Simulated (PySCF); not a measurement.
This script is equivalent to a calculation on At (astatine, neutral).

```python
from pyscf import gto, scf, dft, mp, cc
import basis_set_exchange as bse
txt = bse.get_basis("aug-cc-pVTZ-PP", elements=["At"], fmt="nwchem", header=False)
cut = txt.index("\nECP")
mol = gto.M(atom="At 0 0 0", charge=0, spin=1, symmetry="D2h",
            basis=gto.basis.parse(txt[:cut]),
            ecp={"At": gto.basis.parse_ecp(txt[cut:])})
mf = dft.UKS(mol, xc="R2SCAN")
mf.irrep_nelec = {'Ag': (4, 4), 'B1g': (1, 1), 'B2g': (1, 1), 'B3g': (1, 1), 'B1u': (2, 2), 'B2u': (2, 2), 'B3u': (2, 1)}
mf.kernel()
```

Question: What total energy does it give?

Answer: -262.587 hartree (calculated).

Question: Which occupied shell lies highest, and where?

Answer: 6p β, at -6.589 eV.

Question: What is ⟨S²⟩, and what would a pure spin state give?

Answer: 0.755, against 0.75.

Energies and moments cover only the electrons outside the core potential. Spin-orbit coupling, absent here, splits the open shell strongly.
